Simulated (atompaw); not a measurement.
**indium (In): PAW (atompaw) pseudisation with LDA (PW92), scalar-relativistic reference atom.**

Input for atompaw 4.2.0.5:

```
In 49
LDA-PW scalarrelativistic loggrid 1500 logderivrange -3 5 201
5 5 4 0 0 0
5 1 0
0 0 0
c
c
c
c
v
c
c
c
v
c
c
1
2.85 2.40 2.45 2.80
y
1.6
n
y
0.05
n
bloechl sinc
2 0.5 troulliermartins
PWSCFOUT
UPFDX 0.0125d0 UPFXMIN -7.d0 UPFZMESH 49.d0
END
```

Command:

```bash
atompaw < In.input > In.log
```

The program printed (summary file):

```
[... start of the log left out ...]
   5  1      0.0000000E+00 -6.3883339E-01

 Total energy
   Total                    :   -11752.48349313366271
   Valence                  :     -310.08830583141150

 PAW parameters:
       lmax =            1
         rc =    2.8729210779150920
        irc =         1117
   rc_shape =    2.4147670767205942
    rc_vloc =    2.4570847225202912
    rc_core =    2.8234421217937311
   Vloc: Norm-conserving Troullier-Martins with l= 2;e=   5.0000E-01
   Projector type: Bloechl + Gram-Schmidt ortho.
   Sinc^2 compensation charge shape zeroed at   2.4148E+00

 Number of basis functions     4
 No.   n  nodes  l      Energy         Cp coeff         Occ
  1    5    4    0   -0.1124704E+01 -0.9858375E+01  0.2000000E+01
  2  999    5    0    0.1600000E+01 -0.1335072E+02  0.0000000E+00
  3    5    3    1   -0.6388334E+00 -0.4068720E+01  0.0000000E+00
  4  999    4    1    0.5000000E-01  0.8551154E+01  0.0000000E+00

 Eigenvalues of overlap operator (in the basis of projectors):
    1       -1.10659092E-03
    2        3.38300649E-04
    3        4.82775092E-02
    4        3.34266905E-01

The overlap operator has at least one negative eigenvalue!
It might be not positive definite...
Program is stopping.
This probably means that your projectors are too similar
or that your PAW basis is incomplete.
Advice: try to change your input parameters (f.i. : reference energies).
```

The run stopped because the overlap operator built from these waves and projectors is not positive definite.

The run took about 1 s on one core of a shared server CPU.
